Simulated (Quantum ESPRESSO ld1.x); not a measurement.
Species: Th2+. Configuration: [Xe] 4f14 5d10 5f1 6s1.75 6p6 6d1 7d0.25 (fractional occupations, a model configuration).

All-electron calculation, Dirac Kohn-Sham, HCTH/120, spin-unpolarised, spherical densities, point nucleus; open shells fill j = l - 1/2 first. Program: ld1.x of Quantum ESPRESSO 7.5.

Energy parts (hartree):
| part | energy |
|---|---|
| total | -26550.23 |
| kinetic | 32198.66 |
| electron-nucleus | -68185.41 |
| Hartree | 9911.14 |
| exchange-correlation | -474.62 |

Orbitals (lengths in bohr, moments of r in powers of bohr):
| orbital | occ. | eigenvalue (hartree) | <r> | <1/r> |
|---|---|---|---|---|
| 1s1/2 | 2 | -4035.1528 | 0.01409 | 118.3 |
| 2s1/2 | 2 | -748.3419 | 0.05842 | 29.75 |
| 2p1/2 | 2 | -721.0819 | 0.04745 | 29.64 |
| 2p3/2 | 4 | -594.8985 | 0.05741 | 22.22 |
| 3s1/2 | 2 | -187.9384 | 0.1520 | 10.84 |
| 3p1/2 | 2 | -175.5805 | 0.1430 | 10.74 |
| 3p3/2 | 4 | -146.6595 | 0.1609 | 8.778 |
| 3d3/2 | 4 | -126.9961 | 0.1389 | 8.684 |
| 3d5/2 | 6 | -121.0526 | 0.1442 | 8.280 |
| 4s1/2 | 2 | -47.5793 | 0.3313 | 4.643 |
| 4p1/2 | 2 | -42.0544 | 0.3300 | 4.531 |
| 4p3/2 | 4 | -34.5856 | 0.3661 | 3.854 |
| 4d3/2 | 4 | -25.7527 | 0.3638 | 3.673 |
| 4d5/2 | 6 | -24.3688 | 0.3747 | 3.531 |
| 4f5/2 | 6 | -12.7581 | 0.3667 | 3.256 |
| 4f7/2 | 8 | -12.4042 | 0.3722 | 3.202 |
| 5s1/2 | 2 | -10.7971 | 0.6971 | 2.041 |
| 5p1/2 | 2 | -8.6919 | 0.7277 | 1.928 |
| 5p3/2 | 4 | -6.9757 | 0.8071 | 1.680 |
| 5d3/2 | 4 | -3.9028 | 0.9130 | 1.454 |
| 5d5/2 | 6 | -3.6504 | 0.9417 | 1.402 |
| 6s1/2 | 1.75 | -2.1222 | 1.543 | 0.8599 |
| 6p1/2 | 2 | -1.5219 | 1.724 | 0.7609 |
| 6p3/2 | 4 | -1.2371 | 1.942 | 0.6628 |
| 5f5/2 | 1 | -0.5876 | 1.575 | 0.8483 |
| 5f7/2 | 0 | -0.5639 | 1.617 | 0.8269 |
| 6d3/2 | 1 | -0.5602 | 2.759 | 0.4606 |
| 6d5/2 | 0 | -0.5367 | 2.863 | 0.4428 |
| 7d3/2 | 0.25 | -0.2350 | 6.616 | 0.1947 |
| 7d5/2 | 0 | -0.2300 | 6.751 | 0.1914 |

The highest occupied level is 7d3/2 at -6.395 eV. The configuration is held as typed, so some empty levels lie below it. The density falls to 0.001 e/bohr^3 at r = 4.10 bohr.

Cost: the calculation behind this needed 1.7 s (wall time) on one thread (processor not recorded).
